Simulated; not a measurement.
SnMeEt3 (C7H18Sn), 26 atoms. Hardware: 6 threads of AMD EPYC 7R43 on a shared host.

In the def2 sets Sn takes a core potential; there is no spin–orbit coupling. Correlated methods freeze 11 core orbitals; core or outer-core shells of Sn are correlated, in sets that lack core-valence functions.

Question: How many basis functions does each of these runs have, and roughly what does it cost? ωB97M-V/def2-TZVP, charge 1 doublet at the geometry of the charge 0 singlet, energy, from earlier orbitals; PBE0-D4/def2-SVP, charge 0 singlet, energy, from earlier orbitals; r2SCAN-D4/def2-TZVP, charge 0 triplet at the geometry of the charge 0 singlet, energy, from earlier orbitals; ωB97M-V/def2-TZVP, charge 0 singlet, energy, from earlier orbitals; PBE-D4/def2-TZVP, charge 0 singlet, energy, from earlier orbitals; PBE-D4/def2-SVP, charge 0 singlet, energy, from earlier orbitals; r2SCAN-D4/def2-SVP, charge 0 singlet, relaxation, 10 steps; PBE0-D4/def2-TZVP, charge 0 singlet, energy, from earlier orbitals; PBE-D4/def2-TZVP, charge 0 triplet at the geometry of the charge 0 singlet, energy, from earlier orbitals; MP2/def2-TZVP, charge 0 singlet, energy, from earlier orbitals; PBE-QIDH/def2-TZVP, charge 0 singlet, energy, from earlier orbitals; PBE0-D4/def2-TZVP, charge 0 triplet at the geometry of the charge 0 singlet, energy.

Answer: Other jobs shared the machine, so times can vary by a factor of up to 3. A dash marks memory too small to be measured apart from the calling script's.

| run | functions | fitting or Cholesky vectors | wall time | peak host memory (GiB) |
| --- | --- | --- | --- | --- |
| PBE-D4/def2-SVP, charge 0 singlet, energy, from earlier orbitals | 214 | 2441 | 3.7 s | – |
| PBE0-D4/def2-SVP, charge 0 singlet, energy, from earlier orbitals | 214 | 2504 | 6 s | 0.95 |
| PBE-D4/def2-TZVP, charge 0 singlet, energy, from earlier orbitals | 375 | 2440 | 7 s | 0.76 |
| PBE0-D4/def2-TZVP, charge 0 singlet, energy, from earlier orbitals | 375 | 2513 | 14 s | 1.8 |
| MP2/def2-TZVP, charge 0 singlet, energy, from earlier orbitals | 375 | 2749 | 17 s | 1.7 |
| PBE-QIDH/def2-TZVP, charge 0 singlet, energy, from earlier orbitals | 375 | 2749 | 23 s | 1.8 |
| ωB97M-V/def2-TZVP, charge 0 singlet, energy, from earlier orbitals | 375 | 2484 | 28 s | 1.9 |
| PBE-D4/def2-TZVP, charge 0 triplet at the geometry of the charge 0 singlet, energy, from earlier orbitals | 375 | 2440 | 44 s | 2.1 |
| r2SCAN-D4/def2-SVP, charge 0 singlet, relaxation, 10 steps | 214 | 2441 | 48 s | – |
| r2SCAN-D4/def2-TZVP, charge 0 triplet at the geometry of the charge 0 singlet, energy, from earlier orbitals | 375 | 2440 | 54 s | 2.3 |
| PBE0-D4/def2-TZVP, charge 0 triplet at the geometry of the charge 0 singlet, energy | 375 | 2513 | 2.5 min | 2.2 |
| ωB97M-V/def2-TZVP, charge 1 doublet at the geometry of the charge 0 singlet, energy, from earlier orbitals | 375 | 2484 | 5.2 min | 3.2 |
